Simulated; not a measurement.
Caution: the restricted solution is unstable towards spin-unrestricted or complex orbitals, so a lower solution exists and this singlet may not be the ground state.  The multiplicity was assumed; other spin states weren't computed.

Method: r2SCAN-D4/def2-SVP. No frequencies were computed at this level.

Input:
```yaml
crystal:
  periodic: [false, false, false]
  atoms:
    - { symbol: Cr, position_ang: [0.000454, -0.001741, 1.11868] }
    - { symbol: Cr, position_ang: [-0.00068, 0.001975, -1.118683] }
    - { symbol: O, position_ang: [1.913409, -0.003555, 1.097664] }
    - { symbol: O, position_ang: [1.912103, 0.000065, -1.099609] }
    - { symbol: C, position_ang: [2.505144, -0.002381, -0.001321] }
    - { symbol: H, position_ang: [3.608955, -0.003514, -0.001981] }
    - { symbol: O, position_ang: [0.002449, 1.910891, 1.101818] }
    - { symbol: O, position_ang: [0.001286, 1.914636, -1.095407] }
    - { symbol: C, position_ang: [0.002519, 2.505227, 0.004215] }
    - { symbol: H, position_ang: [0.003713, 3.609017, 0.00609] }
    - { symbol: O, position_ang: [-1.91223, -0.000128, 1.099539] }
    - { symbol: O, position_ang: [-1.913334, 0.003766, -1.097688] }
    - { symbol: C, position_ang: [-2.505237, 0.002289, 0.001221] }
    - { symbol: H, position_ang: [-3.609032, 0.003249, 0.001784] }
    - { symbol: O, position_ang: [-0.001456, -1.914564, 1.095486] }
    - { symbol: O, position_ang: [-0.002329, -1.911002, -1.101794] }
    - { symbol: C, position_ang: [-0.002356, -2.505159, -0.004115] }
    - { symbol: H, position_ang: [-0.003376, -3.60897, -0.005902] }
basis:
  gaussian: { orbitals: def2-svp }
hamiltonian:
  xc: r2scan
  dispersion: d4
relax:
  max_steps: 150
```

Output:

```
Functional definition: r2SCAN
2802 factors; their error is unknown
mean field evaluation 1: about -77390.0681 eV, gradient 9.1e1 eV
mean field evaluation 2: about -77360.7840 eV, gradient 1.5e2 eV
mean field evaluation 4: about -77404.0895 eV, gradient 2.1e1 eV
mean field evaluation 8: about -77404.9153 eV, gradient 7.0e0 eV
mean field evaluation 16: about -77404.9901 eV, gradient 2.9e-2 eV
mean field evaluation 32: about -77401.2887 eV, gradient 1.2e1 eV
mean field -77404.89664632 eV, -2844.5774848288 hartree, gradient 2.3e-5 eV, S^2 0.000000; 0 other end points of the search recorded, 0 dependent functions left out
reference -77404.89668076 eV, -2844.5774860944 hartree; 70, 70 occupied and 180, 180 virtual orbitals, 2802 factors
relax step   1: F+E_penalty+E_count = -77405.12672648 eV  Δ(F+E_penalty+E_count) = +0.000e0 eV  max|allowed force component| = 4.902e0 eV/Å  Δτ_max = 0.0000 Å  (49 SCF iters, accepted)
these checks for a lower state are left out or cut short: starts, cluster_reference, orbital_swaps, neighbouring_geometries, increment
2802 factors; their error is unknown
mean field -77406.00498167 eV, -2844.6182154016 hartree, gradient 1.6e-5 eV, S^2 0.000000; 0 other end points of the search recorded, 0 dependent functions left out
reference -77406.00501591 eV, -2844.6182166601 hartree; 70, 70 occupied and 180, 180 virtual orbitals, 2802 factors
relax step   2: F+E_penalty+E_count = -77406.23323083 eV  Δ(F+E_penalty+E_count) = -1.107e0 eV  max|allowed force component| = 4.658e0 eV/Å  Δτ_max = 0.1018 Å  (48 SCF iters, accepted)
these checks for a lower state are left out or cut short: starts, cluster_reference, orbital_swaps, neighbouring_geometries, increment
2802 factors; their error is unknown
mean field -77406.73811397 eV, -2844.6451575169 hartree, gradient 2.0e-5 eV, S^2 0.000000; 0 other end points of the search recorded, 0 dependent functions left out
reference -77406.73814683 eV, -2844.6451587245 hartree; 70, 70 occupied and 180, 180 virtual orbitals, 2802 factors
relax step   3: F+E_penalty+E_count = -77406.96465709 eV  Δ(F+E_penalty+E_count) = -7.314e-1 eV  max|allowed force component| = 4.111e0 eV/Å  Δτ_max = 0.1952 Å  (41 SCF iters, accepted)
these checks for a lower state are left out or cut short: starts, cluster_reference, orbital_swaps, neighbouring_geometries, increment
2802 factors; their error is unknown
mean field -77406.93497645 eV, -2844.6523920794 hartree, gradient 1.3e-5 eV, S^2 0.000000; 0 other end points of the search recorded, 0 dependent functions left out
reference -77406.93500969 eV, -2844.6523933012 hartree; 70, 70 occupied and 180, 180 virtual orbitals, 2802 factors
relax step   4: F+E_penalty+E_count = -77407.16049525 eV  Δ(F+E_penalty+E_count) = -1.958e-1 eV  max|allowed force component| = 9.650e-1 eV/Å  Δτ_max = 0.0611 Å  (38 SCF iters, accepted)
these checks for a lower state are left out or cut short: starts, cluster_reference, orbital_swaps, neighbouring_geometries, increment
2802 factors; their error is unknown
mean field -77406.94971286 eV, -2844.6529336326 hartree, gradient 1.6e-5 eV, S^2 0.000000; 0 other end points of the search recorded, 0 dependent functions left out
reference -77406.94974602 eV, -2844.6529348512 hartree; 70, 70 occupied and 180, 180 virtual orbitals, 2802 factors
relax step   5: F+E_penalty+E_count = -77407.17474807 eV  Δ(F+E_penalty+E_count) = -1.425e-2 eV  max|allowed force component| = 2.914e-1 eV/Å  Δτ_max = 0.0194 Å  (38 SCF iters, accepted)
these checks for a lower state are left out or cut short: starts, cluster_reference, orbital_swaps, neighbouring_geometries, increment
2802 factors; their error is unknown
mean field evaluation 64: about -77407.0465 eV, gradient 4.9e-3 eV
mean field -77406.95334754 eV, -2844.6530672045 hartree, gradient 1.5e-5 eV, S^2 0.000000; 0 other end points of the search recorded, 0 dependent functions left out
reference -77406.95338069 eV, -2844.6530684228 hartree; 70, 70 occupied and 180, 180 virtual orbitals, 2802 factors
relax step   6: F+E_penalty+E_count = -77407.17836043 eV  Δ(F+E_penalty+E_count) = -3.612e-3 eV  max|allowed force component| = 8.079e-3 eV/Å  Δτ_max = 0.0127 Å  (41 SCF iters, accepted)
2802 factors; their error is unknown
mean field -77406.95334754 eV, -2844.6530672045 hartree, gradient 1.5e-5 eV, S^2 0.000000; 1 other end points of the search recorded, 0 dependent functions left out
reference -77406.95338069 eV, -2844.6530684228 hartree; 70, 70 occupied and 180, 180 virtual orbitals, 2802 factors
Total energy: -77407.17839358 eV, -2844.6613374942 hartree
Atom 0 at     0.000251    -0.001218     0.866300 Å, force    -0.001295     0.000307     0.004241 eV/Å
Atom 1 at    -0.000633     0.001668    -0.866299 Å, force    -0.001207     0.000336    -0.004238 eV/Å
Atom 2 at     1.956583    -0.003924     1.105391 Å, force    -0.000030    -0.000053     0.001406 eV/Å
Atom 3 at     1.955450    -0.000225    -1.107391 Å, force     0.000016    -0.000110    -0.001405 eV/Å
Atom 4 at     2.567289    -0.003032    -0.001314 Å, force     0.006544    -0.002101    -0.000038 eV/Å
Atom 5 at     3.674226    -0.005279    -0.001887 Å, force    -0.003250     0.001555     0.000019 eV/Å
Atom 6 at     0.002528     1.954556     1.109656 Å, force    -0.000299     0.000193     0.000920 eV/Å
Atom 7 at     0.001425     1.958244    -1.103138 Å, force    -0.000405     0.000204    -0.000906 eV/Å
Atom 8 at     0.002435     2.567679     0.004277 Å, force     0.000005     0.006184     0.000003 eV/Å
Atom 9 at     0.003172     3.674617     0.006123 Å, force     0.000420    -0.003354    -0.000013 eV/Å
Atom 10 at    -1.955850     0.000415     1.107390 Å, force     0.000080     0.000244     0.001168 eV/Å
Atom 11 at    -1.956979     0.004093    -1.105395 Å, force     0.000119     0.000294    -0.001177 eV/Å
Atom 12 at    -2.567695     0.002730     0.001310 Å, force    -0.005855    -0.001627     0.000028 eV/Å
Atom 13 at    -3.674634     0.003246     0.001876 Å, force     0.003302     0.000935    -0.000002 eV/Å
Atom 14 at    -0.001637    -1.957847     1.103115 Å, force     0.000660     0.000890     0.003047 eV/Å
Atom 15 at    -0.002762    -1.954163    -1.109627 Å, force     0.000662     0.000914    -0.003049 eV/Å
Atom 16 at    -0.002135    -2.567259    -0.004274 Å, force     0.003682    -0.008079    -0.000005 eV/Å
Atom 17 at    -0.001033    -3.674200    -0.006117 Å, force    -0.003149     0.003269     0.000002 eV/Å
Dipole moment:     0.000265    -0.000137    -0.000000 e Å
```

Cost: roughly 5 core-minutes.
